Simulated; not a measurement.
Relaxation path of CH8Si3 (intended: SMILES C1[SiH2][SiH2][SiH2]1) (flat 2D drawing with 0.05 A of noise). Calculation: PBE0/def2-TZVP, restricted as run.

```xyz
12

C      1.5500    -0.0662     0.0474
Si     0.0605    -1.5596    -0.0456
Si    -1.4207     0.0326    -0.0190
Si     0.0782     1.5885     0.0252
H      2.2937     0.7566     0.0069
H      2.2959    -0.8089     0.0360
H      1.1281    -2.4954     0.0226
H     -1.1269    -2.4420    -0.0036
H     -2.4761    -1.0292     0.0277
H     -2.4957     1.0761    -0.1097
H     -0.9767     2.5133     0.0656
H      1.0897     2.4343    -0.0534
```
Charge 0, spin multiplicity 1.

Energy above the end point at the optimiser's evaluations (trial steps that it rejected included):

```
evaluation | kcal/mol
        1 | ############################## 245.94
        3 | ######################## 195.25
        6 | ############### 124.53
        8 | ######### 73.30
       11 | ### 21.95
       13 | # 4.78
       16 |  1.05
       18 |  0.82
       21 |  0.47
       23 |  0.22
       26 |  0.00
       28 |  0.00
```

Distances along the way (Å):

```json
[
 {"evaluation": "1", "C1–Si4": "2.21", "C1–Si2": "2.11", "Si3–Si4": "2.16"},
 {"evaluation": "6", "C1–Si4": "2.08", "C1–Si2": "1.97", "Si3–Si4": "2.38"},
 {"evaluation": "11", "C1–Si4": "1.91", "C1–Si2": "1.90", "Si3–Si4": "2.39"},
 {"evaluation": "17", "C1–Si4": "1.91", "C1–Si2": "1.91", "Si3–Si4": "2.36"},
 {"evaluation": "22", "C1–Si4": "1.91", "C1–Si2": "1.91", "Si3–Si4": "2.36"},
 {"evaluation": "28", "C1–Si4": "1.90", "C1–Si2": "1.90", "Si3–Si4": "2.35"}
]
```

Outcome: the intended bonds are there; minimum (Cs).
